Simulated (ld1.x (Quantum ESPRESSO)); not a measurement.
# PBE TM dataset for europium (Eu), fully relativistic all-electron reference.

The input file (ld1.x (Quantum ESPRESSO) 7.5):

```
&input
   title='Eu', zed=63., rel=2, dft='PBE', iswitch=3,
   config='[Xe] 4f6 5d1 6s2 6p0', rel_dist='average',
   nld=5, rlderiv=4.55, eminld=-2.0, emaxld=5.0, deld=0.02
 /
 &inputp
   pseudotype=2, tm=.true., lloc=2,
   nlcc=.true., rcore=0.60,
   file_pseudopw='Eu.UPF', file_wfcaegen='ae.wfc', file_wfcncgen='nc.wfc', file_beta='beta', file_chi='chi'
 /
3
6S  1  0   2.00   0.00  3.30  3.30  0.0
6P  2  1   0.00   0.00  4.20  4.20  0.0
5D  3  2   1.00   0.00  0.70  0.70  0.0
 &test
   configts(1)='5d1 6s2 6p0'
 /
```

Command:

```bash
ld1.x < Eu.in > Eu.out
```

Resulting log (shortened: banner, matrices, multipoles, cross overlaps and the repeated all-electron block are left out):

```
[... start of the log left out ...]
       r < 0.60 : rho core = a sin(br)/r    a=  97.67  b=   3.80

      Integrated core pseudo-charge :  36.11

     Fully relativistic calculation: |psi|^2

     Wfc 6S LC norm =  0.99997134 SC norm =  0.00002787 missing  0.00000079

     Wfc 6P LC norm =  0.99998491 SC norm =  0.00001502 missing  0.00000007

     Wfc 6P LC norm =  0.99998665 SC norm =  0.00001174 missing  0.00000161

      Wfc   6S  rcut= 3.260  Using Troullier-Martins method

      Wfc   6P  rcut= 4.187  Using Troullier-Martins method

      Wfc   6P  rcut= 4.187  Using Troullier-Martins method

       Warning: n=3, l=2 expected 0 nodes, found 1
       Setting wfc to zero for this iteration
       (This warning will only be printed once per wavefunction)

     ------------------- End of pseudopotential generation -------------------

     Computing logarithmic derivative in   4.54094

       Warning: n=1, l=0 expected 0 nodes, found 1
       Setting wfc to zero for this iteration
       (This warning will only be printed once per wavefunction)

 %%%%%%%%%%%%%%%%%%%%%%%%%%%%%%%%%%%%%%%%%%%%%%%%%%%%%%%%%%%%%%%%%%%%%%%%%%%%%%
     Error in routine run_pseudo (1):
     Errors in PS-KS equation
 %%%%%%%%%%%%%%%%%%%%%%%%%%%%%%%%%%%%%%%%%%%%%%%%%%%%%%%%%%%%%%%%%%%%%%%%%%%%%%

     stopping ...
```

The run stopped because the pseudo-atom solver did not find the valence states with the expected number of nodes, which is the usual sign of a ghost state.

The run took about 1.1 s on one core of a shared server CPU.
